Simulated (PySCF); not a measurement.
One of the candidates below gave these computed data.

All candidates are C7H12F2.

| technique | computed result |
| --- | --- |
| Dipole | 2.38 D [PBE0/pcSseg-1] |
| 13C NMR | chemical shifts (computed TMS as zero) by class: 124.2 (1 C), 28.0 (2 C), 18.1 (4 C) ppm [GIAO PBE0/pcSseg-1] |
| NMR, other nuclei | isotropic shieldings of nuclei other than C and H, by class: 342 (2 F) ppm [GIAO PBE0/pcSseg-1] |
| Rotational structure | rotational constants A, B, C: 1.595, 1.585, 1.536 GHz [GFN2-xTB] |
| 1H NMR | chemical shifts (computed TMS as zero) by class: 1.21 (12 H) ppm [GIAO PBE0/pcSseg-1] |

The electronic properties come from PySCF, for the isolated species, density fitting. Levels stand in brackets. Geometry: GFN2-xTB; no solvent, vibrations or thermal averaging. NMR classes are plain means over equivalent atoms (diastereotopic ones count apart unless rotation or inversion swaps them), as if these changed places fast.

**Question.** Which candidate is it?
A. `CCC1C[C@@H](F)[C@H](F)C1`
B. `CC1(C)C(C)(C)C1(F)F`
C. `FC(F)C1CCCCC1`
D. `CC[C@@H](F)/C=C/[C@@H](C)F`

**Answer.** B. It is `CC1(C)C(C)(C)C1(F)F`. Numbering: `[CH3:1][C:2]1([CH3:3])[C:4]([CH3:5])([CH3:6])[C:7]1([F:8])[F:9]`. Its formula, C7H12F2, gives 1 degree of unsaturation: 1 ring and 0 π bonds in the structure found. 7 carbons fall into 3 classes; from least to most shielded: CF2 carbon [C7] (124.2 ppm), three-membered-ring carbon [C2/C4] (28.0 ppm, 2 C), methyl carbon [C1/C3/C5/C6] (18.1 ppm, 4 C). All hydrogens form one class (1.21 ppm): methyl hydrogen. The other shieldings belong to: 342 ppm, fluorine of a CF2 group [F8/F9]. The optimised geometry has point group C2v and is an asymmetric top.

The others, at the same levels:
- `CCC1C[C@@H](F)[C@H](F)C1` fails: it has 7 carbon classes against 3; its computed 13C shifts are 104.3 (1 C), 103.9 (1 C), 44.8 (1 C), 43.7 (1 C), 41.6 (1 C), 33.1 (1 C), 15.7 (1 C) ppm, 1H shifts are 5.42 (1 H), 5.34 (1 H), 2.51 (1 H), 2.23 (1 H), 1.93 (1 H), 1.76 (1 H), 1.41 (1 H), 1.26 (1 H), 1.07 (3 H), 1.02 (1 H) ppm and rotational constant A is 2.608 GHz (against 1.595 GHz).
- `FC(F)C1CCCCC1` fails: it has 5 carbon classes against 3; its computed 13C shifts are 124.8 (1 C), 46.5 (1 C), 30.2 (1 C), 29.5 (2 C), 28.2 (2 C) ppm, 1H shifts are 6.03 (1 H), 1.88 (2 H), 1.80 (2 H), 1.74 (1 H), 1.44 (1 H), 1.26 (2 H), 1.18 (2 H), 1.15 (1 H) ppm and rotational constant A is 3.045 GHz (against 1.595 GHz).
- `CC[C@@H](F)/C=C/[C@@H](C)F` fails: it has 7 carbon classes against 3; its computed 13C shifts are 136.1 (1 C), 135.6 (1 C), 97.8 (1 C), 93.0 (1 C), 34.7 (1 C), 24.6 (1 C), 13.4 (1 C) ppm, 1H shifts are 6.00 (1 H), 5.97 (1 H), 5.51 (1 H), 5.11 (1 H), 1.55 (1 H), 1.53 (1 H), 1.40 (3 H), 1.25 (3 H) ppm and rotational constant A is 3.516 GHz (against 1.595 GHz).

Each candidate is one conformer, not necessarily the lowest. Dipoles, sizes and rotational constants follow the conformer. The torsions of the flexible species, by atom-mapped SMILES:
- `[CH3:1][CH2:2][C@@H:3]([F:4])/[CH:5]=[CH:6]/[C@@H:7]([CH3:8])[F:9]`: C1–C2–C3–F4 63°, C2–C3–C5–C6 -117°, C5–C6–C7–C8 -118°

The conformers of `CCC1C[C@@H](F)[C@H](F)C1` and `FC(F)C1CCCCC1` aren't listed.

Run times: 4 timed runs behind this (PBE0/pcSseg-1 NMR shielding; inputs of 21 atoms) took 39 s to 1.8 min of wall time each, on one thread of Arm Neoverse N1 (where recorded). Some hosts were shared with other jobs.
